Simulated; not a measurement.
Reactions of `COB(O)C(C)C`.

Isolated molecules relaxed with PBE0-D4/def2-TZVP; ΔE leaves out vibrations. CCSD(T)/CBS adds triple-zeta CCSD(T) − MP2 to the extrapolated MP2 energy (def2 sets, frozen cores). This one scheme is used for every species, atoms too. Functionals use def2-TZVPP. Open shells (•) are unrestricted, without spin–orbit coupling. Spin–orbit coupling would lower the free atoms: a little for B, C, O. Elements past krypton have def2 core potentials. For Br, Sn outer-core shells are correlated without core-valence functions, so the limit isn't a true one: a few kJ/mol of doubt a bond, and 10 to 20 or more in all where bonds break to atoms. Scalar relativity is left out up to krypton. One conformer a species, not always the lowest.

```
                                                    reaction  HF/CBS(def2) (kJ/mol)  ωB97M-V (kJ/mol)  CCSD(T)/CBS(def2) (kJ/mol)
                   `COB(O)C(C)C` + H₂S → `COB(O)S` + propane                    -78               -66                         -66
                       `COB(O)C(C)C` + H₂ → `CCB(O)OC` + CH₄                    -99               -75                         -73
                    `COB(O)C(C)C` → B• + 4 C• + 11 H• + 2 O•                   5520              7386                        7357
            `COB(O)C(C)C` → `[CH2]` (triplet) + `CC(C)B(O)O`                    238               382                         377
             `COB(O)C(C)C` + `CCCCN` → `CCCCNC(C)C` + `COBO`                     42                48                          48
                  `COB(O)C(C)C` + HBr → `COB(Br)C(C)C` + H₂O                     63                50                          40
                       `COB(O)C(C)C` + H₂ → `COBO` + propane                    -65               -29                         -28
                  `COB(O)C(C)C` + H₂O → `CC(C)B(O)O` + CH₃OH                     -9                -1                           2
    `COB(O)C(C)C` + `[OH][SnH3]` → `C[O][SnH3]` + `CCB(O)OC`                     35                50                          53
`COB(O)C(C)C` + `[OH][Sn][SH]` → `CC(C)[O][Sn][SH]` + `COBO`                     47                56                          53
```

Largest T1 diagnostic: 0.017, for `[OH][Sn][SH]`.

Wall times of runs on species here (2 to 25 atoms): PBE0-D4/def2-TZVPP single point (20 runs), 0.05 to 7.5 s each on 2 to 4 threads, plus one NVIDIA H100 GPU for 6 of the runs; wB97M-V/def2-TZVPP single point (20 runs), 0.15 to 18 s each on 2 to 4 threads, plus one NVIDIA H100 GPU for 6 of the runs; CCSD(T)/def2-TZVPP single point (20 runs), 0.1 s to 2.9 min each on 2 to 4 threads, plus one NVIDIA H100 GPU for 7 of the runs; PBE0-D4/def2-TZVP vibrational analysis (12 runs), 0.15 s to 1.7 min each on 2 to 4 threads. They ran on various AMD EPYC, Arm Neoverse and Intel Xeon processors (where recorded). Some hosts and some GPUs were shared with other jobs. The program was a development build.
